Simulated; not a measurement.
All-electron atom: Pm+ in [Xe] 4f5 6s1. All-electron calculation, Dirac Kohn-Sham, SOGGA, spin-unpolarised, spherical densities, finite nucleus; open shells fill j = l - 1/2 first; Fermi nuclear charge, rms radius 4.962 fm. Program: a radial shooting solver on a logarithmic mesh with Libxc functionals.

Unscreened Slater integrals over Kohn-Sham orbitals (cm^-1). Large and small components are both included. Empty in this configuration: 4f7/2.

\begin{tabular}{lr}
integral & value \\ \hline
F0(6s1/2,6s1/2) & 49788 \\
F0(6s1/2,4f5/2) & 64330 \\
G3(6s1/2,4f5/2) & 2979.6 \\
F0(6s1/2,5p3/2) & 61647 \\
G1(6s1/2,5p3/2) & 5122.9 \\
F0(6s1/2,5p1/2) & 62023 \\
G1(6s1/2,5p1/2) & 4349.5 \\
F0(6s1/2,4f7/2) & 64247 \\
G3(6s1/2,4f7/2) & 3085.6 \\
F0(4f5/2,4f5/2) & 199710 \\
F2(4f5/2,4f5/2) & 90831 \\
F4(4f5/2,4f5/2) & 56236 \\
F0(4f5/2,5p3/2) & 134920 \\
F2(4f5/2,5p3/2) & 48736 \\
G2(4f5/2,5p3/2) & 28677 \\
G4(4f5/2,5p3/2) & 21377 \\
F0(4f5/2,5p1/2) & 140830 \\
G2(4f5/2,5p1/2) & 32206 \\
F0(4f5/2,4f7/2) & 198100 \\
F2(4f5/2,4f7/2) & 89976 \\
F4(4f5/2,4f7/2) & 55685 \\
G2(4f5/2,4f7/2) & 89826 \\
G4(4f5/2,4f7/2) & 55597 \\
G6(4f5/2,4f7/2) & 39790 \\
F0(5p3/2,5p3/2) & 115040 \\
F2(5p3/2,5p3/2) & 61811 \\
F0(5p3/2,5p1/2) & 118130 \\
G2(5p3/2,5p1/2) & 62957 \\
F0(5p3/2,4f7/2) & 134370 \\
F2(5p3/2,4f7/2) & 48947 \\
G2(5p3/2,4f7/2) & 29178 \\
G4(5p3/2,4f7/2) & 21683 \\
F0(5p1/2,5p1/2) & 121560 \\
F0(5p1/2,4f7/2) & 140210 \\
G4(5p1/2,4f7/2) & 24122 \\
F0(4f7/2,4f7/2) & 196520 \\
F2(4f7/2,4f7/2) & 89146 \\
F4(4f7/2,4f7/2) & 55151 \\
F6(4f7/2,4f7/2) & 39464 \\
\end{tabular}

The calculation behind this took 0.23 s (wall time) on one thread (processor not recorded).
